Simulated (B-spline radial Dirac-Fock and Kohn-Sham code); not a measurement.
Photoelectron lines of U⁴⁺ at 1430 eV

System: U⁴⁺, [Rn] 5f2.

Calculated with a B-spline atomic structure program, using the independent-particle Dirac-Slater model, thresholds from Dirac-Fock. The asymmetry parameter β is from the dipole term alone. Kinetic energies are from the vacuum level. Open shells are spread statistically over j, without multiplet splitting.

| subshell | electrons | binding (eV) | kinetic (eV) | σ (kb) | β |
| --- | --- | --- | --- | --- | --- |
| N2 (4p1/2) | 2 | 1330.2 | 99.75 | 23.6 | -0.04 |
| N3 (4p3/2) | 4 | 1099.1 | 330.9 | 115 | 0.65 |
| N4 (4d3/2) | 4 | 833.0 | 597.0 | 163 | 0.53 |
| N5 (4d5/2) | 6 | 790.5 | 639.5 | 250 | 0.86 |
| N6 (4f5/2) | 6 | 438.7 | 991.3 | 322 | 0.90 |
| N7 (4f7/2) | 8 | 428.0 | 1002.0 | ? | ? |
| O1 (5s) | 2 | 374.8 | 1055.2 | 10.9 | 1.63 |
| O2 (5p1/2) | 2 | 308.0 | 1122.0 | 9.74 | 1.33 |
| O3 (5p3/2) | 4 | 253.8 | 1176.2 | 33.0 | 1.28 |
| O4 (5d3/2) | 4 | 152.5 | 1277.5 | 34.5 | 1.04 |
| O5 (5d5/2) | 6 | 144.3 | 1285.7 | 50.8 | 1.26 |
| O6 (5f5/2) | 0.86 | 45.10 | 1384.9 | 3.95 | 1.07 |
| O7 (5f7/2) | 1.14 | 44.27 | 1385.7 | 5.00 | 1.07 |
| P1 (6s) | 2 | 93.16 | 1336.8 | 2.55 | 1.66 |
| P2 (6p1/2) | 2 | 70.85 | 1359.1 | 2.06 | 1.43 |
| P3 (6p3/2) | 4 | 60.52 | 1369.5 | 6.36 | 1.35 |

**Question.** What are σ and β for N7 (4f7/2)?

**Answer.** σ = 411 kb, the largest of all subshells and 28 % of the total, and β = 0.92.
